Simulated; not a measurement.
## Cost against result

Saddle point of CH₈BNO, closed shell (BNH₄ ([BH2][NH2]) + CH₄O ([CH3][OH]) → CH₅BO ([BH2][O][CH3]) + NH₃ (still joined by a long B–N bond); bonds formed: B1–O6, N2–H5; bonds broken: H5–O6; bonds weakened to dative contacts: B1–N2), PBE0-D4/def2-TZVP structure:

B1  (-0.947, -0.368, 0.265)
N2  (0.045, -1.272, 1.070)
H3  (-1.142, -0.763, -0.859)
H4  (-1.908, -0.006, 0.891)
H5  (0.654, -0.106, 0.764)
O6  (0.140, 0.806, 0.235)
C7  (0.648, 1.231, -1.013)
H8  (-0.177, -1.451, 2.039)
H9  (0.357, -2.123, 0.628)
H10  (1.500, 1.891, -0.842)
H11  (0.958, 0.380, -1.630)
H12  (-0.128, 1.781, -1.547)
(Å)

Barriers are electronic and count from the start structure reached by relaxing down the imaginary mode.

Program: an electronic-structure code. Basis: as named in each row. Cores are frozen in the correlated methods. B3LYP uses VWN-RPA correlation. Extrapolation: Hartree–Fock as exp(−7.88 √X), correlation as X^−2.97.

Times are rough, for one single point on 4 threads of a shared host (Intel Xeon).

The estimate by CCSD(T) at an estimated basis limit (MP2 extrapolated from triple and quadruple zeta, plus CCSD(T) − MP2 in triple zeta) is 0.674 eV.

```
      method       basis  time (s)  barrier (eV)  method less estimate
          HF      STO-3G   under 1        -0.023                -0.697
      PBE-D4      STO-3G   under 1        -1.187                -1.861
       SPW92    def2-SVP         1        -0.158                -0.831
    B3LYP-D4       6-31G         2         0.527                -0.147
      PBE-D4    def2-SVP         2         0.291                -0.383
       SPW92  def2-TZVPP         2         0.048                -0.626
     PBE0-D4    def2-SVP         2         0.388                -0.286
      PBE-D4  def2-TZVPP         3         0.464                -0.210
     BLYP-D4  def2-TZVPP         3         0.688                 0.014
    B3LYP-D4  def2-TZVPP         3         0.723                 0.049
     PBE0-D4  def2-TZVPP         4         0.534                -0.139
    BHLYP-D4  def2-TZVPP         4         0.826                 0.153
CAM-B3LYP-D4  def2-TZVPP         4         0.674                 0.000
  r2SCAN0-D4  def2-TZVPP         4         0.577                -0.097
   r2SCAN-D4  def2-TZVPP         5         0.528                -0.145
     wB97M-V    def2-SVP         6         0.467                -0.207
      B2PLYP  def2-TZVPP         7         0.717                 0.043
  RPA on PBE  def2-TZVPP         7         0.669                -0.004
     CCSD(T)    def2-SVP         8         0.633                -0.041
    PBE-QIDH  def2-TZVPP         8         0.560                -0.113
      B97M-V  def2-TZVPP         8         0.713                 0.040
     wB97M-V  def2-TZVPP         9         0.647                -0.027
     wB97X-V  def2-TZVPP         9         0.639                -0.035
         MP2  def2-QZVPP        35         0.573                -0.100
     CCSD(T)  def2-TZVPP       110         0.656                -0.018
```

All methods are single points on the PBE0-D4 structures; a negative value means that the method puts the saddle structure below the start.

No T1 diagnostic of these runs exceeds 0.012.

The step is the kind of ligand exchange by which a precursor binds to a hydroxyl group, or is hydrolysed, in atomic layer deposition of oxides.

Labels in which every atom is bracketed show which atoms are joined, not bond orders.
